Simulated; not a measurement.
Pt(S2CMe)2 (C₄H₆PtS₄), relaxed as a singlet with RKS PBE0-D4/def2-SVP, starting from the GFN2-xTB geometry. Force threshold 0.02 eV/Å.

In the def2 sets Pt takes a core potential; there is no spin–orbit coupling. The relaxation made no stability test and no search for a lower SCF solution.

Start:

```csv
atom,x (Å),y (Å),z (Å)
Pt1,-0.617,-0.369,-0.011
S2,0.556,-1.991,1.236
C3,1.220,-2.416,-0.259
C4,2.374,-3.338,-0.383
S5,0.451,-1.739,-1.603
H6,2.945,-3.114,-1.281
H7,3.012,-3.269,0.496
H8,2.014,-4.366,-0.459
S9,-1.462,1.449,-1.251
C10,-1.559,2.212,0.253
C11,-1.831,3.663,0.393
S12,-1.360,1.195,1.588
H13,-1.407,4.042,1.320
H14,-1.426,4.209,-0.457
H15,-2.910,3.832,0.419
```

(1) Estimate the energy that the relaxation releases and the steps that it takes.

(2) Does the start keep its bonding?

(3) Predict the relaxed structure.

Answers

(1) 4.3 kcal/mol, in 10 steps; 59 s on 4 threads of Intel Xeon Platinum 8175M on a shared host. No frequencies were taken in this run, so the end may be a saddle point.

(2) By distances, no bond broke or formed. The bond that changes most is C4–H8, from 1.09 to 1.10 Å (atoms count from 1).

(3) 
```xyz
15

Pt    0.050    0.030    0.001
S     1.071   -1.714    1.224
C     1.485   -2.393   -0.267
C     2.193   -3.691   -0.408
S     0.970   -1.465   -1.580
H     2.780   -3.718   -1.337
H     2.847   -3.876    0.456
H     1.451   -4.506   -0.452
S    -0.974    1.772   -1.222
C    -1.414    2.435    0.268
C    -2.228    3.670    0.408
S    -0.873    1.522    1.582
H    -2.016    4.173    1.362
H    -2.042    4.357   -0.430
H    -3.298    3.403    0.395
```
Bond lengths: 4 × Pt–S 2.36 Å; 4 × C–S 1.69 Å; 2 × C–C 1.49 Å; 6 × C–H 1.10 Å.
